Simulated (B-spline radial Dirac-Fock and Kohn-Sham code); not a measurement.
**Compton profile of Lr³⁺**

System: the Lr³⁺ ion, 1s2 2s2 2p6 3s2 3p6 3d10 4s2 4p6 4d10 4f14 5s2 5p6 5d10 5f14 6s2 6p6.

Input file task.json (cfg lists n, l and occupation; rrms is the nuclear radius in fm):

```json
{"items": [{
  "Z": 103,
  "q": 3,
  "cfg": [[1, 0, 2], [2, 0, 2], [2, 1, 6], [3, 0, 2], [3, 1, 6], [3, 2, 10], [4, 0, 2], [4, 1, 6], [4, 2, 10], [4, 3, 14], [5, 0, 2], [5, 1, 6], [5, 2, 10], [5, 3, 14], [6, 0, 2], [6, 1, 6]],
  "A": 266,
  "rrms": 5.9465,
  "do": ["scatter"],
  "s": [0.0, 0.05, 0.1, 0.15, 0.2, 0.25, 0.3, 0.35, 0.4, 0.45, 0.5, 0.6, 0.7, 0.8, 0.9, 1.0, 1.1, 1.2, 1.4, 1.6, 1.8, 2.0, 2.5, 3.0, 3.5, 4.0, 5.0, 6.0],
  "pz": [0, 0.1, 0.13, 0.18, 0.24, 0.33, 0.44, 0.59, 0.79, 1.1, 1.4, 1.9, 2.6, 3.4, 4.6, 6.2, 8.3, 11.0, 15.0, 20.0, 27.0],
  "hv_scatter": [1000, 5000, 17479.3, 20000, 50000, 100000, 500000, 1000000]
}]}
```

Launch: `python xray_run.py task.json out`

These are calculated numbers from a radial B-spline solver; the model is the impulse approximation on Dirac-Fock densities. pz is in atomic units of momentum; subshell profiles are per electron, for a selection of subshells; open shells are spread over both j values by their weights.

```
  pz  J total  J 1s1/2  J 3d5/2   J 5f5/2   J 6p3/2
0.79    8.562  0.00613   0.0219     0.127     0.298
 1.1    7.826  0.00613   0.0219     0.127     0.208
 1.4    7.124  0.00613   0.0219     0.125     0.123
 1.9    6.221  0.00613   0.0219     0.117    0.0400
 2.6    5.301  0.00612   0.0219    0.0961    0.0166
 3.4    4.289  0.00612   0.0219    0.0680    0.0153
 4.6    3.012  0.00611   0.0219    0.0335   0.00688
 6.2    2.114  0.00609   0.0219    0.0103   0.00188
 8.3    1.571  0.00605   0.0215   0.00249   0.00158
  11    1.087  0.00599   0.0205   0.00179  0.000607
  15   0.6458  0.00587   0.0174   0.00134  0.000191
  20   0.3742  0.00568   0.0121  0.000548  0.000146
  27   0.1969  0.00534  0.00593  0.000124  3.46e-05
```

Problem. What is the peak value J(0), and which subshell contributes most to it?

Solution. J(0) = 9.376. The 6p3/2 subshell gives the largest part, 16 %.

Mean momentum ⟨p⟩ by subshell (a.u.): 1s1/2 142, 2s1/2 50.0, 2p1/2 64.2, 2p3/2 47.3, 3s1/2 24.1, 3p1/2 28.6, 3p3/2 23.6, 3d3/2 28.3, 3d5/2 27.0, 4s1/2 13.0, 4p1/2 14.7, 4p3/2 12.6, 4d3/2 14.3, 4d5/2 13.7, 4f5/2 15.2, 4f7/2 15.0, 5s1/2 6.78, 5p1/2 7.33, 5p3/2 6.33, 5d3/2 6.54, 5d5/2 6.27, 5f5/2 5.37, 5f7/2 5.20, 6s1/2 2.85, 6p1/2 2.92, 6p3/2 2.33.
